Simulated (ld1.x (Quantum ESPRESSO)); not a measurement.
**Varying the PAW potential for Am**

Base potential:

- Element: americium (Am)
- Generator: ld1.x (Quantum ESPRESSO) 7.5
- Type: PAW
- Functional: LDA (PZ)
- Relativity: scalar-relativistic
- Frozen core: [Xe] 4f14 5d10
- Valence charge: 17
- Reference configuration: 5f7 6s2 6p6 6d0.5 7s1.5 7p0
- Partial waves: 6s (bound): rcut 2.50, rcutus 2.85 bohr; 7s (bound): rcut 2.50, rcutus 2.85 bohr; 6p (bound): rcut 2.30, rcutus 2.55 bohr; 7p (bound, empty): rcut 2.30, rcutus 2.55 bohr; 6d (bound): rcut 4.15, rcutus 4.70 bohr; 6d channel at 2.4 Ry: rcut 4.15, rcutus 4.70 bohr; 5f (bound): rcut 1.25, rcutus 1.40 bohr; 5f channel at 0.15 Ry: rcut 1.25, rcutus 1.40 bohr
- Local potential: all-electron potential smoothed inside 2.50 bohr (lloc = -2)
- Core correction: a·sin(br)/r model core, default radius (core density twice the valence density)
- Augmentation charge: BESSEL, radius 1.15 bohr

All-electron outer shells of the reference configuration (LDA (PZ), scalar-relativistic, ld1.x):

```
shell  level (eV)  outermost node (bohr)  outermost maximum (bohr)
   5p     -232.52                   0.39                      0.67
   5d     -110.96                   0.41                      0.75
   6s      -50.79                   0.73                      1.26
   6p      -22.77                   0.83                      1.52
   7s       -3.99                   1.66                      3.39
   5f       -2.43                   0.41                      0.96
   6d       -1.24                   1.01                      2.48
   7p       -1.00                   2.15                      5.19
```

Cutoffs, loose and tight: the cutoffs (Ry, on a coarse ladder) from which the occupation-weighted sum of valence levels, in a spherical-Bessel basis at the reference potential, stays within 10 and 1 mRy of its value at 400 Ry. They do not see the model core or the augmentation charge, which bear on the density cutoff. Test errors are all-electron minus pseudo excitation energies from the reference, over the configurations 5f7 6s2 6p6 6d0 7s2 7p0; 5f7 6s2 6p6 6d0 7s1 7p0; 5f7 6s2 6p6 6d0 7s0 7p0; 5f7 6s2 6p5 6d0 7s2 7p0; 5f7 6s2 6p6 6d1 7s1 7p0; 5f6 6s2 6p6 6d0 7s0 7p0; 5f7 6s2 6p6 6d0 7s1 7p1 (two spin-polarised tests are not counted in the largest error). A dash means not determined; rows that change the core or the reference have their own tests.

```tsv
change	outcome	cutoff, loose	cutoff, tight	bound ghosts	largest test error (meV)
base	generated	90 Ry	140 Ry	none	test run stopped at test 1 of 9 (negative rho)
functional PBEsol	generated	90 Ry	140 Ry	none	test run stopped at test 1 of 7 (negative rho)
local potential all-electron potential smoothed inside 2.64 bohr (lloc = -2)	generated	90 Ry	140 Ry	none	test run stopped at test 1 of 9 (negative rho)
waves 6s (bound): rcut 2.50, rcutus 4.20 bohr; 7s (bound): rcut 2.50, rcutus 4.20 bohr	failed: new_paw_hamiltonian: negative rho	–	–	–	–
wave 6d channel at 2.4 Ry: rcut 4.15, rcutus 4.70 bohr becomes 6d channel at 4.12 Ry: rcut 4.15, rcutus 4.70 bohr	generated	90 Ry	140 Ry	none	test run stopped at test 1 of 9 (negative rho)
waves 6d (bound): rcut 4.15, rcutus 4.68 bohr; 6d channel at 2.4 Ry: rcut 4.15, rcutus 4.68 bohr	generated	90 Ry	140 Ry	none	test run stopped at test 1 of 9 (negative rho)
augmentation PSQ, inside the norm-conserving radii	generated	90 Ry	140 Ry	none	test run stopped at test 1 of 9 (negative rho)
```

(1) What comes out with this change to the base: waves 5f (bound): rcut 1.22, rcutus 1.30 bohr; 5f channel at 0.15 Ry: rcut 1.22, rcutus 1.30 bohr?

(2) What comes out with this change to the base: reference 5f7 6s2 6p6 6d0 7s1.5 7p0?

Answers

(1) outcome: generated; cutoff, loose: 100 Ry; cutoff, tight: 180 Ry; bound ghosts: none; largest test error (meV): test run stopped at test 1 of 9 (negative rho).

(2) outcome: generated; cutoff, loose: 90 Ry; cutoff, tight: 160 Ry; bound ghosts: none; largest test error (meV): test run stopped at test 1 of 9 (negative rho).

Timing: 9 timed runs behind this (1 unconverged or failed) lasted 1.7 to 4.8 s of wall time each (median 3.7 s), on one thread (processor not recorded).
